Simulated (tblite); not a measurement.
Compound: C6H7N.
Numbering: `[CH2:1]=[CH:2]/[C:3]([C:4]#[N:5])=[CH:6]/[CH3:7]` (hydrogens: H8, H9 on C1; H10 on C2; H11 on C6; H12, H13, H14 on C7)

Computed with GFN2-xTB (tblite), gas phase: Langevin dynamics at 400 K from the optimised GFN2-xTB geometry, time step 0.5 fs, friction 0.01 fs⁻¹, 2000 steps. The instantaneous temperature is 2·E(kin)/(3Nk) with all 3N coordinates.

| t (fs) | T (K) | E(pot) above start (eV) | C1=C2 (Å) | C2–C3 (Å) | C3–C4 (Å) | C4≡N5 (Å) | C3=C6 (Å) | C1–H8 (Å) | C1–C2–C3–C4 (°) |
| --- | --- | --- | --- | --- | --- | --- | --- | --- | --- |
| 0 | 310 | 0.000 | 1.328 | 1.458 | 1.418 | 1.147 | 1.345 | 1.078 | 0 |
| 25 | 284 | 0.381 | 1.341 | 1.459 | 1.434 | 1.152 | 1.321 | 1.046 | 3 |
| 50 | 328 | 0.323 | 1.327 | 1.484 | 1.424 | 1.130 | 1.335 | 1.086 | 5 |
| 75 | 300 | 0.581 | 1.315 | 1.464 | 1.429 | 1.127 | 1.361 | 1.103 | -8 |
| 100 | 400 | 0.406 | 1.342 | 1.439 | 1.399 | 1.168 | 1.348 | 1.062 | -10 |
| 125 | 376 | 0.418 | 1.323 | 1.453 | 1.440 | 1.179 | 1.295 | 1.096 | -18 |
| 150 | 342 | 0.383 | 1.300 | 1.465 | 1.460 | 1.152 | 1.358 | 1.069 | -34 |
| 175 | 247 | 0.494 | 1.314 | 1.417 | 1.401 | 1.131 | 1.374 | 1.023 | -43 |
| 200 | 264 | 0.791 | 1.340 | 1.480 | 1.457 | 1.145 | 1.354 | 1.125 | -54 |
| 225 | 338 | 0.709 | 1.304 | 1.471 | 1.461 | 1.154 | 1.301 | 1.089 | -52 |
| 250 | 324 | 0.647 | 1.308 | 1.462 | 1.470 | 1.150 | 1.337 | 1.032 | -54 |
| 275 | 344 | 0.625 | 1.326 | 1.445 | 1.394 | 1.156 | 1.354 | 1.117 | -40 |
| 300 | 393 | 0.423 | 1.325 | 1.430 | 1.427 | 1.167 | 1.351 | 1.083 | -38 |
| 325 | 352 | 0.601 | 1.324 | 1.465 | 1.489 | 1.145 | 1.340 | 1.036 | -17 |
| 350 | 386 | 0.597 | 1.331 | 1.490 | 1.403 | 1.113 | 1.334 | 1.128 | 3 |
| 375 | 468 | 0.581 | 1.337 | 1.475 | 1.386 | 1.164 | 1.388 | 1.093 | 30 |
| 400 | 392 | 0.755 | 1.310 | 1.495 | 1.421 | 1.162 | 1.406 | 1.077 | 34 |
| 425 | 432 | 0.726 | 1.318 | 1.438 | 1.429 | 1.122 | 1.316 | 1.094 | 20 |
| 450 | 375 | 0.958 | 1.348 | 1.477 | 1.443 | 1.125 | 1.293 | 1.096 | 25 |
| 475 | 527 | 0.826 | 1.300 | 1.444 | 1.417 | 1.170 | 1.351 | 1.087 | 22 |
| 500 | 460 | 0.657 | 1.308 | 1.416 | 1.412 | 1.180 | 1.421 | 1.052 | 19 |
| 525 | 376 | 0.755 | 1.338 | 1.443 | 1.418 | 1.143 | 1.415 | 1.114 | 17 |
| 550 | 338 | 0.832 | 1.363 | 1.467 | 1.478 | 1.125 | 1.341 | 1.086 | -8 |
| 575 | 426 | 0.759 | 1.318 | 1.465 | 1.419 | 1.141 | 1.302 | 1.067 | -12 |
| 600 | 437 | 0.671 | 1.287 | 1.445 | 1.418 | 1.157 | 1.354 | 1.090 | -31 |
| 625 | 430 | 0.553 | 1.312 | 1.448 | 1.393 | 1.139 | 1.371 | 1.096 | -15 |
| 650 | 444 | 0.581 | 1.347 | 1.515 | 1.401 | 1.125 | 1.370 | 1.019 | -35 |
| 675 | 363 | 0.551 | 1.374 | 1.514 | 1.410 | 1.148 | 1.351 | 1.108 | -24 |
| 700 | 453 | 0.466 | 1.330 | 1.478 | 1.399 | 1.143 | 1.355 | 1.111 | -18 |
| 725 | 329 | 0.742 | 1.288 | 1.488 | 1.390 | 1.155 | 1.373 | 1.041 | -10 |
| 750 | 509 | 0.663 | 1.302 | 1.467 | 1.415 | 1.155 | 1.334 | 1.080 | 20 |
| 775 | 383 | 0.694 | 1.344 | 1.491 | 1.473 | 1.141 | 1.331 | 1.080 | 25 |
| 800 | 490 | 0.662 | 1.343 | 1.485 | 1.422 | 1.125 | 1.335 | 1.088 | 17 |
| 825 | 367 | 0.918 | 1.324 | 1.515 | 1.395 | 1.189 | 1.351 | 1.098 | 24 |
| 850 | 506 | 0.531 | 1.304 | 1.465 | 1.408 | 1.152 | 1.350 | 1.067 | 19 |
| 875 | 313 | 0.737 | 1.334 | 1.448 | 1.468 | 1.112 | 1.334 | 1.079 | 30 |
| 900 | 536 | 0.514 | 1.328 | 1.451 | 1.484 | 1.152 | 1.334 | 1.116 | 37 |
| 925 | 294 | 0.814 | 1.339 | 1.415 | 1.393 | 1.190 | 1.313 | 1.075 | 34 |
| 950 | 278 | 0.560 | 1.323 | 1.502 | 1.442 | 1.144 | 1.366 | 1.062 | 33 |
| 975 | 270 | 0.473 | 1.315 | 1.428 | 1.444 | 1.130 | 1.368 | 1.094 | 14 |
| 1000 | 273 | 0.515 | 1.317 | 1.437 | 1.454 | 1.140 | 1.342 | 1.094 | 16 |

Problem. From 500 fs on, how do temperature and potential energy compare with equipartition?

Solution. The mean temperature of these 21 frames is 394 K against the target 400 K, and the mean potential energy 0.65 eV against 36 × kT/2 = 0.62 eV for 36 classical harmonic modes. For 14 atoms in a canonical ensemble the temperature itself scatters by T·√(2/(3N)) = 87 K; here its standard deviation is 81 K. The whole run lasts only 10 friction times of 100 fs, so these averages carry a wide statistical error.

Problem. What are the kinetic and total energies of the listed frame with the highest potential energy?

Solution. The one at 450 fs, 0.958 eV above the start. Its kinetic energy is 3NkT/2 = 0.679 eV at 375 K, so the sum is 1.64 eV; over the listed frames the sum runs from 0.56 to 1.78 eV, since the thermostat adds and removes energy.

Problem. How much do the listed bonds fluctuate from 500 fs on?

Solution. 
| bond | at the start (Å) | mean (Å) | standard deviation (Å) |
| --- | --- | --- | --- |
| C1=C2 | 1.328 | 1.326 | 0.022 |
| C2–C3 | 1.458 | 1.466 | 0.030 |
| C3–C4 | 1.418 | 1.425 | 0.030 |
| C4≡N5 | 1.147 | 1.147 | 0.020 |
| C3=C6 | 1.345 | 1.353 | 0.028 |
| C1–H8 | 1.078 | 1.082 | 0.024 |

The motion is classical and holds no zero-point motion.

The cost below is that of the whole dynamics run. Time: 8.4 s of wall time; peak memory 0.18 GiB. Hardware: one thread, Intel Xeon Platinum 8488C (x86_64), shared host with 192 logical CPUs at a one-minute load of 53.
